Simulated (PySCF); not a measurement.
Species: C5H10FN.
SMILES: `C=NC(C)(C)CF`

The closed-shell SCF was solved with PySCF and density fitting under several settings on one GFN2-xTB geometry (grid level 2 and gas phase unless stated).

| settings | basis functions | SCF cycles | E (Eh) | HOMO (eV) | LUMO (eV) | dipole (D) |
| --- | --- | --- | --- | --- | --- | --- |
| PBE0/pcSseg-1 | 169 | 14 | -350.6789 | -7.09 | -0.14 | 1.57 |
| PBE0/def2-SVPD | 223 | 14 | -350.4819 | -7.15 | -0.30 | 1.62 |
| PBE0/def2-SVPD, fitting basis def2-universal-jkfit | 223 | 10 | -350.4820 | -7.15 | -0.30 | 1.62 |

Q: Estimate the row for these settings: X3LYP/IGLO-II, grid level 3.

A: 
```json
{"settings": "X3LYP/IGLO-II, grid level 3", "basis functions": "214", "SCF cycles": "14", "E (Eh)": "-351.0637", "HOMO (eV)": "-6.93", "LUMO (eV)": "-0.33", "dipole (D)": "1.54"}
```

Q: Over all rows, what range does the HOMO–LUMO gap span?

A: From 6.60 eV (X3LYP/IGLO-II, grid level 3) to 6.95 eV (PBE0/pcSseg-1). The functional of the narrowest has 22 % exact exchange, that of the widest 25 % exact exchange.

Q: Compare two rows with the functional PBE0: PBE0/pcSseg-1 and PBE0/def2-SVPD. Which energy is lower, and by how much?

A: PBE0/pcSseg-1 (169 functions) lies 0.1970 Eh or 124 kcal/mol below PBE0/def2-SVPD (223 functions). The smaller set gives the lower energy; the two sets aren't nested, so the variational bound doesn't order them by size.

Cycle counts include a coarse-grid stage where the run had one.

Shape of the structure used: `[CH2:1]=[N:2][C:3]([CH3:4])([CH3:5])[CH2:6][F:7]`: C1–N2–C3–C4 -139°, N2–C3–C6–F7 -68°.

One conformer stands for the species.

Wall times with 17 atoms in the input: PBE0/pcSseg-1 NMR shielding, 55 s; PBE0/def2-SVPD NMR shielding, 83 s; TDDFT PBE0/def2-SVPD, 84 s; X3LYP/IGLO-II indirect spin-spin coupling, 2 min. They ran on one thread of AMD EPYC. This isn't a like-for-like benchmark. The hosts were shared, so the times are rough.
